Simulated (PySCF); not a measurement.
Field gradients from PBE0/pcSseg-1 densities (PySCF, non-relativistic) at GFN2-xTB geometries, isolated species, one conformer each; χzz is the principal value of largest magnitude, with Q(14N) = 0.02044 b, Q(17O) = −0.0256 b. GFN2-xTB bond lengths can be off by several hundredths of an ångström, more for odd bonds, and the gradients follow them. The basis is small and wasn't made for field gradients, so the couplings can be 20 % off.

(1) These 14N couplings (χzz in MHz, η) are listed in rising order: (-6.246, 0.10); (-5.967, 0.11); (-5.090, 0.48); (-4.693, 0.17); (-3.872, 0.29); (-3.508, 0.39). Assign them to: N6 (pyrrole-type nitrogen) in `[CH2:1]=[CH:2][c:3]1[cH:4][n:5][nH:6][c:7]1[CH:8]1[CH2:9][CH2:10]1`; N1 (imine nitrogen) in `[H]/[N:1]=[CH:2]/[CH:3]=[N:4]\[C@H:5]1[CH:6]=[CH:7][CH:8]=[CH:9][CH2:10]1`; N4 (pyrrole-type nitrogen) in `[CH:1]#[C:2][CH2:3][n:4]1[cH:5][c:6]([CH3:7])[c:8]([CH3:9])[n:10]1`; N7 (pyridine-type nitrogen) in `[CH2:1]=[CH:2][c:3]1[cH:4][c:5]([CH3:6])[n:7][n:8][c:9]1[CH3:10]`; the nitrile nitrogen of `C=C/C(C#N)=C\F`; N11 (pyridine-type nitrogen) in `[CH3:1][Si:2]([CH3:3])([CH3:4])[c:5]1[cH:6][c:7]([F:8])[cH:9][n:10][n:11]1`.

(2) These 17O couplings (χzz in MHz, η) are listed in rising order: (-11.90, 0.61); (-10.29, 0.20); (9.512, 0.41). Assign them to: O5 (carbonyl oxygen) in `[CH3:1][O:2][C@@:3]1([C:4](=[O:5])[Cl:6])[CH2:7][C@@H:8]1[F:9]`; the ether oxygen of `C=N/C=C(/F)OC(F)(F)F`; O4 (ester single-bonded oxygen) in `[CH3:1][C:2](=[O:3])[O:4]/[CH:5]=[C:6](\[F:7])[CH2:8][Cl:9]`.

Results:

(1) -6.246 MHz, η 0.10: N11 (pyridine-type nitrogen) in `[CH3:1][Si:2]([CH3:3])([CH3:4])[c:5]1[cH:6][c:7]([F:8])[cH:9][n:10][n:11]1`; -5.967 MHz, η 0.11: N7 (pyridine-type nitrogen) in `[CH2:1]=[CH:2][c:3]1[cH:4][c:5]([CH3:6])[n:7][n:8][c:9]1[CH3:10]`; -5.090 MHz, η 0.48: N1 (imine nitrogen) in `[H]/[N:1]=[CH:2]/[CH:3]=[N:4]\[C@H:5]1[CH:6]=[CH:7][CH:8]=[CH:9][CH2:10]1`; -4.693 MHz, η 0.17: the nitrile nitrogen of `C=C/C(C#N)=C\F`; -3.872 MHz, η 0.29: N4 (pyrrole-type nitrogen) in `[CH:1]#[C:2][CH2:3][n:4]1[cH:5][c:6]([CH3:7])[c:8]([CH3:9])[n:10]1`; -3.508 MHz, η 0.39: N6 (pyrrole-type nitrogen) in `[CH2:1]=[CH:2][c:3]1[cH:4][n:5][nH:6][c:7]1[CH:8]1[CH2:9][CH2:10]1`.

(2) -11.90 MHz, η 0.61: the ether oxygen of `C=N/C=C(/F)OC(F)(F)F`; -10.29 MHz, η 0.20: O4 (ester single-bonded oxygen) in `[CH3:1][C:2](=[O:3])[O:4]/[CH:5]=[C:6](\[F:7])[CH2:8][Cl:9]`; 9.512 MHz, η 0.41: O5 (carbonyl oxygen) in `[CH3:1][O:2][C@@:3]1([C:4](=[O:5])[Cl:6])[CH2:7][C@@H:8]1[F:9]`.

All sites together:

| nucleus | site | Vzz (au) | η | χzz (MHz) |
| --- | --- | --- | --- | --- |
| 14N | N6 (pyrrole-type nitrogen) in [CH2:1]=[CH:2][c:3]1[cH:4][n:5][nH:6][c:7]1[CH:8]1[CH2:9][CH2:10]1 | -0.731 | 0.39 | -3.508 |
| 14N | N1 (imine nitrogen) in [H]/[N:1]=[CH:2]/[CH:3]=[N:4]\[C@H:5]1[CH:6]=[CH:7][CH:8]=[CH:9][CH2:10]1 | -1.060 | 0.48 | -5.090 |
| 14N | N4 (pyrrole-type nitrogen) in [CH:1]#[C:2][CH2:3][n:4]1[cH:5][c:6]([CH3:7])[c:8]([CH3:9])[n:10]1 | -0.806 | 0.29 | -3.872 |
| 14N | N7 (pyridine-type nitrogen) in [CH2:1]=[CH:2][c:3]1[cH:4][c:5]([CH3:6])[n:7][n:8][c:9]1[CH3:10] | -1.242 | 0.11 | -5.967 |
| 14N | the nitrile nitrogen of C=C/C(C#N)=C\F | -0.977 | 0.17 | -4.693 |
| 14N | N11 (pyridine-type nitrogen) in [CH3:1][Si:2]([CH3:3])([CH3:4])[c:5]1[cH:6][c:7]([F:8])[cH:9][n:10][n:11]1 | -1.301 | 0.10 | -6.246 |
| 17O | O5 (carbonyl oxygen) in [CH3:1][O:2][C@@:3]1([C:4](=[O:5])[Cl:6])[CH2:7][C@@H:8]1[F:9] | -1.581 | 0.41 | 9.512 |
| 17O | the ether oxygen of C=N/C=C(/F)OC(F)(F)F | 1.978 | 0.61 | -11.90 |
| 17O | O4 (ester single-bonded oxygen) in [CH3:1][C:2](=[O:3])[O:4]/[CH:5]=[C:6](\[F:7])[CH2:8][Cl:9] | 1.710 | 0.20 | -10.29 |

Timing: 9 timed runs behind this (PBE0/pcSseg-1 NMR shielding; inputs of 11 to 22 atoms) took 8.8 s to 2.1 min of wall time each (median 42 s), on one thread of various Arm Neoverse processors (where recorded). Some hosts were shared with other jobs.
